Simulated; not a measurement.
Am+, configuration [Rn] 5f7 7s1 (the NIST ground configuration). All-electron calculation, scalar-relativistic Kohn-Sham, BLYP, spin-unpolarised, spherical densities, point nucleus. Program: a radial shooting solver on a logarithmic mesh with Libxc functionals.

Normalised radial functions P(r) = r R(r), r in bohr:

r,5f
0.001168,0.0000
0.001371,0.0000
0.001609,0.0000
0.001888,0.0000
0.002216,0.0000
0.0026,0.0000
0.003051,0.0000
0.003552,0.0000
0.004168,0.0000
0.004891,0.0000
0.00574,0.0000
0.006736,0.0000
0.007905,0.0001
0.009276,0.0001
0.01089,0.0002
0.01267,0.0003
0.01487,0.0006
0.01745,0.0011
0.02048,0.0019
0.02403,0.0032
0.0282,0.0055
0.0331,0.0092
0.03884,0.0152
0.04522,0.0242
0.05306,0.0385
0.06227,0.0598
0.07307,0.0903
0.08575,0.1321
0.1006,0.1862
0.1181,0.2517
0.1386,0.3238
0.1613,0.3901
0.1893,0.4440
0.2222,0.4644
0.2607,0.4333
0.306,0.3378
0.3591,0.1754
0.4214,-0.0428
0.4945,-0.2916
0.5756,-0.5246
0.6755,-0.7304
0.7927,-0.8666
0.9303,-0.9207
1.092,-0.8984
1.281,-0.8180
1.503,-0.7025
1.764,-0.5733
2.054,-0.4530
2.41,-0.3394
2.828,-0.2442
3.319,-0.1683
3.895,-0.1103
4.571,-0.0680
5.364,-0.0388
6.295,-0.0202
7.328,-0.0097
8.6,-0.0039
10.09,-0.0013
11.84,-0.0004

5f: eigenvalue -8.617 eV, 1 radial node at r = 0.409 bohr, <r> = 1.35 bohr, 90 % of the charge inside 2.23 bohr.

The calculation behind this took 0.2 s of wall time on one thread (processor not recorded).
